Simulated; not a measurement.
Reaction (ligand exchange at a B–Cl bond): `[SiH3][SiH2]BCl` + CH₃OH → `COB[SiH2][SiH3]` + HCl

Gas-phase electronic energies from the program, PBE0-D4/def2-TZVP geometries. CCSD(T)/CBS adds triple-zeta CCSD(T) − MP2 to the extrapolated MP2 energy (def2 sets, frozen cores). This one scheme is used for every species. DFT in def2-TZVPP. B3LYP here is the variant with VWN-RPA as its local correlation; programs differ in this. Each species was taken in one conformer, which may not be the lowest.

```tsv
level	ΔE (kcal/mol)	difference from CCSD(T)/CBS
B3LYP-D4	-13.2	-0.9
ωB97M-V	-12.7	-0.4
r2SCAN	-12.0	0.3
PBE0	-11.5	0.8
B3LYP	-13.1	-0.8
MP2/def2-TZVPP	-12.3	0.0
SCS-MP2/def2-TZVPP	-12.7	-0.4
CCSD/def2-TZVPP	-13.0	-0.7
CCSD(T)/def2-TZVPP	-13.1	-0.8
HF/CBS(def2)	-12.5	-0.2
CCSD(T)/CBS	-12.3	0
```

Largest T1 diagnostic among the species: 0.015.

CCSD(T)/CBS has its own doubt, a few kJ/mol and more with outer-core shells, so smaller differences from it don't rank the levels.

Wall-clock times of runs on species here (2 to 14 atoms): PBE0-D4/def2-TZVPP single point (4 runs), 0.2 to 6.5 s each; CCSD(T)/def2-TZVPP single point (4 runs), 0.25 s to 16 min each. They ran on 2 to 4 threads of Arm Neoverse V2 (where recorded). Some hosts were shared, and the program was a development build.
